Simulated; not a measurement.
Trial structure: AlGaBr6, start arrangement: direct bond, ends eclipsed.

```xyz
8

Al     0.0000     0.0000    -1.2163
Ga     0.0000     0.0000     1.2137
Br     2.2647     0.0000    -2.0406
Br    -1.1323     1.9613    -2.0406
Br    -1.1323    -1.9613    -2.0406
Br     2.2741     0.0000     2.0414
Br    -1.1370     1.9694     2.0414
Br    -1.1370    -1.9694     2.0414
```
Charge 0, spin multiplicity 1.

Question: Describe the outcome of relaxing it with PBE0/def2-SVP, restricted as run.

Answer: After 12 energy evaluations the energy has fallen by 76.8 kcal/mol and it ends as separated AlBr3 + Br3Ga (closest contact Br3···Br6 5.0 Å), SMILES [Br][Al]([Br])[Br].[Br][Ga]([Br])[Br]. Against the start: No longer counted as bonds: Al1–Ga2 (2.43 → 5.03 Å). The end point (C3v): no bound minimum reached, the pieces drift apart (imaginary modes left, in cm⁻¹: 16i, 16i; the symmetry of the start may hold them in an orientation that does not bind).

Final geometry:
```xyz
8

Al     0.0008     0.0000    -2.5117
Ga    -0.0006     0.0000     2.5135
Br     2.2331     0.0000    -2.4888
Br    -1.1154     1.9333    -2.4881
Br    -1.1154    -1.9333    -2.4881
Br     2.2638     0.0000     2.4842
Br    -1.1330     1.9610     2.4894
Br    -1.1330    -1.9610     2.4894
```

Another start of this set ends 23.5 kcal/mol lower at this level (three-dimensional, 8 bonds (1 Al with 4 neighbours, 4 Br with 1 neighbour, 2 Br with 2 neighbours, 1 Ga with 4 neighbours); C2v). Distances between the pieces and their soft modes are only loosely converged. Bonds are judged by distance (1.2 times the sum of covalent radii, 1.32 for bridging hydrogen, 1.5 where pieces are held stiffly; atoms across a flat four-ring of two O, N, S or halogen bridges, and doubly bridged s-block atoms, are not joined).
